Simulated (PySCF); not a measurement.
Ground-state electric properties of a mixed set of molecules.

All values: PBE0/def2-SVPD (PySCF) at GFN2-xTB geometries, gas phase, one conformer each. Core orbitals are frozen in the response; Δα² is half the sum of the squared differences of the principal polarisabilities.

(1) Rank by HOMO energy, lowest first.
A. `CC(C)(Cl)C=C=O`
B. `O=C1[C@H]2CC[C@@H]1CC2`
C. `CC(C)(CF)OCF`
D. `CSCP[SiH3]`
E. `COC(=C)/C=C/C=C`
F. `CCO[C@H]1CCO1`

(2) Rank by dipole moment, highest first.
A. `[CH3:1][C@@H:2]1[CH2:3][CH2:4][C@H:5]([CH2:6][Cl:7])[O:8]1` with C4–C5–C6–Cl7 63°, C1–C2–C3–C4 -87°, C2–C3–C4–C5 -29°, C3–C4–C5–C6 135°, C4–C5–O8–C2 7°
B. `[CH3:1][C:2]([CH3:3])([CH2:4][F:5])[O:6][CH2:7][F:8]` with C1–C2–C4–F5 -58°, C1–C2–O6–C7 -178°, C2–O6–C7–F8 78°
C. `C1[C@H]2CC[C@H](C2=O)C1`
D. `[CH2:1]=[CH:2]/[CH:3]=[CH:4]/[C:5](=[CH2:6])[O:7][CH3:8]` with C1–C2–C3–C4 180°, C3–C4–C5–C6 180°, C4–C5–O7–C8 180°

(3) Rank by HOMO–LUMO gap, lowest first.
A. `C[C@@H]1CC[C@H](CCl)O1`
B. `COC(=C)/C=C/C=C`
C. `CC(C)(CF)OCF`
D. `CC(C)(Cl)C=C=O`
E. `O=C1[C@H]2CC[C@@H]1CC2`
F. `CCO[C@H]1CCO1`

## Answers

(1) C (-8.59 eV), F (-7.57 eV), A (-7.14 eV), B (-6.86 eV), D (-6.40 eV), E (-6.16 eV).

(2) C (3.23 D), A (2.19 D), B (1.97 D), D (0.99 D).

(3) B (4.89 eV), D (5.73 eV), E (6.51 eV), A (7.99 eV), F (8.44 eV), C (9.18 eV).

All values together:

```json
{"SMILES": "C[C@@H]1CC[C@H](CCl)O1", "formula": "C6H11ClO", "μ (D)": "2.19", "HOMO (eV)": "-7.47", "LUMO (eV)": "0.52", "α (Å³)": "12.88", "Δα (Å³)": "3.77", "electrons": "72", "α per electron (Å³)": "0.179"}
{"SMILES": "CSCP[SiH3]", "formula": "C2H9PSSi", "μ (D)": "1.05", "HOMO (eV)": "-6.40", "LUMO (eV)": "-0.05", "α (Å³)": "15.38", "Δα (Å³)": "7.29", "electrons": "66", "α per electron (Å³)": "0.233"}
{"SMILES": "CC(C)(Cl)C=C=O", "formula": "C5H7ClO", "μ (D)": "2.31", "HOMO (eV)": "-7.14", "LUMO (eV)": "-1.41", "α (Å³)": "11.51", "Δα (Å³)": "3.99", "electrons": "62", "α per electron (Å³)": "0.186"}
{"SMILES": "O=C1[C@H]2CC[C@@H]1CC2", "formula": "C7H10O", "μ (D)": "3.23", "HOMO (eV)": "-6.86", "LUMO (eV)": "-0.36", "α (Å³)": "11.27", "Δα (Å³)": "0.72", "electrons": "60", "α per electron (Å³)": "0.188"}
{"SMILES": "CCO[C@H]1CCO1", "formula": "C5H10O2", "μ (D)": "1.03", "HOMO (eV)": "-7.57", "LUMO (eV)": "0.87", "α (Å³)": "10.03", "Δα (Å³)": "2.67", "electrons": "56", "α per electron (Å³)": "0.179"}
{"SMILES": "CC(C)(CF)OCF", "formula": "C5H10F2O", "μ (D)": "1.97", "HOMO (eV)": "-8.59", "LUMO (eV)": "0.59", "α (Å³)": "10.05", "Δα (Å³)": "1.30", "electrons": "66", "α per electron (Å³)": "0.152"}
{"SMILES": "C=C/C=C/C(=C)OC", "formula": "C7H10O", "μ (D)": "0.99", "HOMO (eV)": "-6.16", "LUMO (eV)": "-1.26", "α (Å³)": "15.80", "Δα (Å³)": "15.11", "electrons": "60", "α per electron (Å³)": "0.263"}
```

Conformers: `[CH3:1][C@@H:2]1[CH2:3][CH2:4][C@H:5]([CH2:6][Cl:7])[O:8]1` with C4–C5–C6–Cl7 63°, C1–C2–C3–C4 -87°, C2–C3–C4–C5 -29°, C3–C4–C5–C6 135°, C4–C5–O8–C2 7°; `[CH3:1][S:2][CH2:3][PH:4][SiH3:5]` with C1–S2–C3–P4 -64°, S2–C3–P4–Si5 -167°; `[CH3:1][C:2]([CH3:3])([Cl:4])[CH:5]=[C:6]=[O:7]` with C1–C2–C5–C6 -19°; `[CH3:1][CH2:2][O:3][C@H:4]1[CH2:5][CH2:6][O:7]1` with C1–C2–O3–C4 75°, C2–O3–C4–C5 179°; `[CH3:1][C:2]([CH3:3])([CH2:4][F:5])[O:6][CH2:7][F:8]` with C1–C2–C4–F5 -58°, C1–C2–O6–C7 -178°, C2–O6–C7–F8 78°; `[CH2:1]=[CH:2]/[CH:3]=[CH:4]/[C:5](=[CH2:6])[O:7][CH3:8]` with C1–C2–C3–C4 180°, C3–C4–C5–C6 180°, C4–C5–O7–C8 180°.

Q: How closely does the mean polarisability follow the number of electrons in this set?

A: The correlation coefficient is 0.23; α per electron runs from 0.152 to 0.263 Å³.

Cost: 7 timed runs behind this (TDDFT PBE0/def2-SVPD; inputs of 14 to 19 atoms) took 22 s to 2.6 min of wall time each (median 63 s), on one thread of various Arm Neoverse processors (where recorded). Some hosts were shared, so the times are rough.
